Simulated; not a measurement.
An input meant for the cluster TaSe2 (charge 0, doublet).

```yaml
crystal:
  periodic: [false, false, false]
  atoms:
    - {symbol: Ta, position_ang: [-1.046822, -0.913037, 0.392324]}
    - {symbol: Se, position_ang: [1.332866, -0.293291, 0.225303]}
    - {symbol: Se, position_ang: [-0.286044, 1.206327, -0.617627]}
basis:
  gaussian: {orbitals: def2-SVPD, final_grid: {core_spheres: 1, valence_spheres: 1, degree: 3}}
magnetization: {spin_polarized: true, initial_magnetization: 1}
hamiltonian: {xc: {name: r2SCAN}}
scf: {omitted_lower_state_checks: [starts]}
```

```sh
$ dft run in.yaml --threads 4 --pin off --events-out ev --progress --plain --max-ram 3916MiB
```

Output, abridged:

```
Functional definition: r2SCAN
1218 factors; their error is unknown
mean field evaluation 1: about -132232.1708 eV, gradient 1.6e1 eV
mean field evaluation 2: about -132228.6643 eV, gradient 2.9e1 eV
mean field evaluation 4: about -132233.7550 eV, gradient 2.3e0 eV
mean field evaluation 8: about -132233.8190 eV, gradient 3.5e-1 eV
mean field evaluation 16: about -132218.9889 eV, gradient 2.4e2 eV
mean field evaluation 32: about -132388.8342 eV, gradient 6.0e0 eV
mean field evaluation 64: about -132445.5177 eV, gradient 1.5e0 eV
mean field -132445.53564724 eV, -4867.2836602278 hartree, gradient 3.0e-6 eV, S^2 4.667071; 0 other end points of the search recorded, 0 dependent functions left out
reference -132445.53565247 eV, -4867.2836604197 hartree; 41, 40 occupied and 76, 77 virtual orbitals, 1218 factors
Total energy: -132445.53565247 eV, -4867.2836604197 hartree
Checks for a lower state left out: starts
```

(1) What is wrong with this run?

## Answers

(1) The integration grid is far too coarse. The calculation finished and met its thresholds. The result belongs to that input, not to the species as meant. The charge 0 doublet is spin-contaminated (final ⟨S²⟩ up to 4.67, 0.75 for a pure state).

Time and hardware: the run behind this (3 atoms in its input) took 17 s of wall time on 4 threads of Arm Neoverse V1. The host was shared, so the time is rough. The program was a development build.
